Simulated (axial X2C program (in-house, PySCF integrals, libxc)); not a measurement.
CmF⁺: a free-ion multiplet in an axial field

Calculated with an in-house all-electron X2C program for linear molecules (integrals from PySCF): two-component X2C with atomic mean-field Coulomb and Gaunt terms, basis Cm dyall-v3z, F dyall-v3z (cores contracted in-house). Orbitals come from Hartree–Fock averaged over the configuration Cm f8 s0; CI then distributes these electrons over the f, s shells of Cm.

R = 2.042 Å.

Which level do Hund's rules give for f8, how many Ω levels does it split into, and what is its Landé factor?

S = 3, L = 3, J = 6 (7F6). It gives Ω = 0 to 6, 7 levels. gJ = 3/2 + [S(S+1) − L(L+1)]/[2J(J+1)] = 1.500, so g∥ = 2gJΩ.

The computed levels compare thus:

| Ω | energy (cm⁻¹) | g∥ computed | 2gJΩ |
| --- | --- | --- | --- |
| 6 | 0 | 17.67 | 18.00 |
| 5 | 459 | 14.42 | 15.00 |
| 4 | 941 | 11.18 | 12.00 |
| 3 | 1421 | 8.06 | 9.00 |
| 2 | 1855 | 5.13 | 6.00 |
| 1 | 2176 | 2.47 | 3.00 |
| 0 | 2297 | 0.00 | 0.00 |

The 7 lowest levels are just these Ω; they span 2297 cm⁻¹, the lowest has Ω = 6, and the next level lies at 4079 cm⁻¹. Departures of g∥ from 2gJΩ come from intermediate coupling and from mixing with the higher-lying level J − 1 of the term. The computed g∥ is the magnitude of 2⟨Lz + ge Sz⟩.

Dynamic correlation is missing, so gaps between terms are too wide and other configurations may lie lower; the lowest level listed is that of this model, not necessarily the ground state. At most 4 roots were kept for each Ω > 0 (twice that for Ω = 0) within 2.2 eV of the lowest, so higher up levels can be missing between those listed; levels with Ω > 0 are doubly degenerate and listed once, Ω = 0 levels singly. States that fill the shells left empty in the average are placed too high.

The calculation behind this (2 atoms in its input) took 3.9 s of wall time on one thread of Arm Neoverse N1. The host was shared, so the time is rough.
